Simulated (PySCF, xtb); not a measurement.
Ga2(mu-AsH2)2(H)4 (As₂Ga₂H₈), SMILES [GaH2][AsH2].[GaH2][AsH2] (of the two monomers; the molecule is their bridged dimer), neutral, multiplicity 1.

Harmonic wavenumbers (cm⁻¹) from GFN2-xTB (xtb) at its own minimum, in rising order: 25, 44, 56, 59, 88, 105, 134, 245, 252, 308, 494, 499, 520, 552, 568, 577, 641, 677, 773, 784, 794, 895, 978, 979, 1435, 1470, 1813, 1817, 1853, 1856.

Problem. What does PBE-D3(BJ)/def2-SVP (PySCF 2.14.0) give at its own minimum? (An estimate is asked for; the answer gives what the named calculation found.)

Solution. 30, 47, 72, 79, 83, 195, 249, 267, 271, 392, 501, 510, 529, 572, 602, 631, 675, 693, 949, 950, 1228, 1232, 1251, 1463, 1922, 1926, 2116, 2116, 2136, 2136. Paired by order, the mean absolute difference is 151 cm⁻¹ and the zero-point energies are 30.4 and 36.9 kcal/mol.
